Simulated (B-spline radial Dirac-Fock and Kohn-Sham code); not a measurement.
## How the binding energies of Ra²⁸⁺ add up

System: Ra²⁸⁺, [Kr] 4d10 4f14; nuclear rms radius 5.7211 fm (A = 226).

Input file task.json (cfg lists n, l and occupation; rrms is the nuclear radius in fm):

```json
{"items": [{
  "Z": 88,
  "q": 28,
  "cfg": [[1, 0, 2], [2, 0, 2], [2, 1, 6], [3, 0, 2], [3, 1, 6], [3, 2, 10], [4, 0, 2], [4, 1, 6], [4, 2, 10], [4, 3, 14]],
  "A": 226,
  "rrms": 5.7211,
  "do": ["binding"]
}]}
```

Command: `python xray_run.py task.json out`

Model: Dirac-Fock energy differences between relaxed states, corrected for Breit and QED terms. Program: a B-spline atomic structure program. Electron correlation is not included. Energies are counted from the vacuum level.

All terms are in eV, carry their sign (relaxation lowers the binding energy) and add up to the binding energy; ⟨r⟩ is the mean radius of the orbital in the initial state.

```
subshell  −ε (Koopmans)  relaxation    Gaunt  retardation  self-energy  vacuum polarisation  binding energy  ⟨r⟩ (bohr)
      1s       105444.5      -84.87  -453.83        43.27      -285.83                66.99        104730.3       0.015
      2s        20170.9      -45.66   -54.10         4.11       -45.44                10.18         20040.0       0.060
   2p1/2        19424.9      -50.93   -91.72         9.10        -3.11                 1.00         19289.2       0.049
   2p3/2        16342.5      -45.88   -59.54        13.80        -4.13                -0.30         16246.5       0.059
      3s         5644.7      -20.84   -10.86         0.84       -10.73                 2.37          5605.5       0.157
   3p1/2         5308.0      -22.20   -18.35         1.56        -1.05                 0.27          5268.2       0.148
   3p3/2         4596.5      -19.54   -11.59         2.82        -1.13                -0.08          4567.0       0.165
   3d3/2         4060.4      -22.76    -8.52         0.87         0.63                -0.09          4030.6       0.143
   3d5/2         3913.8      -21.86    -6.08         0.94         0.25                -0.09          3887.0       0.148
      4s         1970.9       -4.72    -2.83         0.25        -2.88                 0.64          1961.3       0.341
   4p1/2         1820.2       -4.84    -4.61         0.41        -0.27                 0.07          1811.0       0.340
   4p3/2         1633.3       -3.79    -2.79         0.73        -0.30                -0.02          1627.2       0.372
   4d3/2         1390.0       -4.03    -1.76         0.19         0.14                -0.02          1384.6       0.369
   4d5/2         1354.5       -3.70    -1.17         0.21         0.05                -0.02          1349.9       0.379
   4f5/2         1035.7       -4.31    -0.37         0.01         0.11                -0.01          1031.1       0.366
   4f7/2         1026.8       -4.13    -0.10         0.01         0.08                -0.01          1022.6       0.371
```

For the deepest level, K (1s), the Breit terms make up -0.392 % of the binding energy, QED -0.209 % and orbital relaxation -0.081 %.

Spin-orbit splittings: 2p 3042.7 eV, 3p 701.3 eV, 3d 143.6 eV, 4p 183.9 eV, 4d 34.70 eV, 4f 8.53 eV.

Going to the tabulated ground configuration of the next ion removes an electron from N7 (4f7/2), computed at 1022.6 eV. NIST lists 970 ± 50 eV as the ionisation energy of this species (theoretical), -52.62 eV from the computed value.
